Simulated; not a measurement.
**Molecular dynamics of BClH4O2**

Input file:

```yaml
crystal:
  periodic: [false, false, false]
  atoms:
    - { symbol: B, position_ang: [-0.193983, 0.25953, -0.037325] }
    - { symbol: Cl, position_ang: [0.058443, -0.137897, 2.324817] }
    - { symbol: H, position_ang: [0.853845, -0.184815, -0.374061] }
    - { symbol: O, position_ang: [-1.419789, -0.098899, -0.477277] }
    - { symbol: H, position_ang: [-1.432291, -0.980961, -0.866234] }
    - { symbol: O, position_ang: [-0.19049, 1.683239, 0.432786] }
    - { symbol: H, position_ang: [-1.10646, 2.016069, 0.398078] }
    - { symbol: H, position_ang: [-0.015677, 1.312736, 1.485617] }
basis:
  gaussian: { orbitals: "6-31G*" }
hamiltonian:
  xc: pbe0
  dispersion: d4
md:
  timestep: 0.5
  n_steps: 200
  ensemble: nve
  temperature: 300.0
  initial_velocities: maxwell_boltzmann
  seed: 10388
```

Launched with:

```bash
$ dft run input.yaml --threads 1 --pin off --max-ram 2048MiB --backend cpu --events-out ev --progress --plain --runs-dir out
```

It starts at the highest image of a converged band, a first-order saddle point between two minima.

Output, in part (step lines, the closing report, with atoms numbered from 0):

```
md step     0: t =     0.00 fs  T =   300.0 K  F+E_penalty+E_count = -17349.84713360 eV  E_kin = 0.232668 eV  conserved = -17349.61446560 eV  (25 SCF iters)
[... lines left out ...]
Total energy: -17350.12406520 eV, -637.6052990596 hartree
Atom 0 at    -0.173904    -0.140822     0.374497 Å, force     0.617217     0.845280     0.461908 eV/Å
Atom 1 at     0.007038    -0.188674     2.168388 Å, force    -0.385241    -0.273106    -0.276625 eV/Å
Atom 2 at     0.860517    -0.182956    -0.224756 Å, force    -0.031550    -0.279319    -0.052372 eV/Å
Atom 3 at    -1.372083    -0.246007    -0.256858 Å, force     0.112510    -0.522107     0.178823 eV/Å
Atom 4 at    -1.151352    -0.552510    -1.147047 Å, force    -0.312331     0.188615    -0.088832 eV/Å
Atom 5 at    -0.166782     2.081379     0.341901 Å, force     0.240396    -0.940316    -1.435177 eV/Å
Atom 6 at    -1.018791     2.342963    -0.009363 Å, force    -0.339552     0.212653     0.119631 eV/Å
Atom 7 at     0.068076     2.650346     1.053544 Å, force     0.098550     0.768300     1.092644 eV/Å
Dipole moment:    -0.156386     0.479925    -0.485054 e Å
```

The steps, from the saved trajectory:

```
time (fs)  T (K)  potential energy less start (eV)  conserved less start (meV/atom)
      0.0    300                             0.000                             0.00
      3.0    241                             0.046                             0.04
      6.0    206                             0.073                             0.02
      9.0    179                             0.094                             0.07
     12.0    267                             0.026                            -0.01
     15.0    300                             0.000                             0.04
     18.0    367                            -0.052                             0.00
     21.0    422                            -0.095                            -0.01
     24.0    464                            -0.127                             0.05
     27.0    562                            -0.203                            -0.03
     30.0    624                            -0.252                            -0.02
     33.0    645                            -0.267                             0.05
     36.0    693                            -0.305                            -0.06
     39.0    600                            -0.233                            -0.04
     42.0    444                            -0.111                             0.07
     45.0    447                            -0.114                            -0.01
     48.0    553                            -0.197                            -0.04
     51.0    650                            -0.271                             0.03
     54.0    698                            -0.309                            -0.01
     57.0    682                            -0.297                            -0.06
     60.0    562                            -0.203                             0.04
     63.0    503                            -0.157                             0.01
     66.0    434                            -0.104                            -0.02
     69.0    378                            -0.061                             0.02
     72.0    373                            -0.057                             0.01
     75.0    371                            -0.055                            -0.03
     78.0    345                            -0.035                             0.06
     81.0    478                            -0.138                             0.00
     84.0    653                            -0.274                            -0.04
     87.0    721                            -0.327                             0.00
     90.0    708                            -0.316                             0.00
     93.0    713                            -0.320                            -0.01
     96.0    722                            -0.327                             0.01
     99.0    702                            -0.312                            -0.03
```

The run went to its last step. The conserved energy stayed within 0.087 meV per atom of its start (net change -0.0066 meV per atom), so the integration is sound. The kinetic energy rose, since the run started high on the potential surface and went downhill. It ends in pieces (BClH2O + H2O), so much of that is their flight and rotation, not heat. A run of 0.1 ps of so small a system gives no equilibrium averages. The orbitals stay closed-shell, which can raise the energy where a bond breaks towards radicals; this wasn't checked here.

Between its relaxed ends the band would form Cl2–H8 and break B1–Cl2, O6–H8. These pairs go: Cl2–H8 1.68 → 3.05 Å, B1–Cl2 2.41 → 1.80 Å, O6–H8 1.13 → 0.94 Å. In the last frame they stand as before the step (other bonds may differ from the relaxed reactants and products). Also parted: B1–O6 1.50 → 2.22 Å. It ends as BClH2O + H2O. Pairs count as bonded within 1.25 times the sum of covalent radii (0.12 Å more for H–H).

Last frame:

```xyz
8
Properties=species:S:1:pos:R:3
B -0.174 -0.141 0.374
Cl 0.007 -0.189 2.168
H 0.861 -0.183 -0.225
O -1.372 -0.246 -0.257
H -1.151 -0.552 -1.147
O -0.167 2.081 0.342
H -1.019 2.343 -0.009
H 0.068 2.650 1.054
```

Time of the run: 9.4 min on 1 thread of Arm Neoverse V1, on a shared host, peak memory 0.13 GiB.
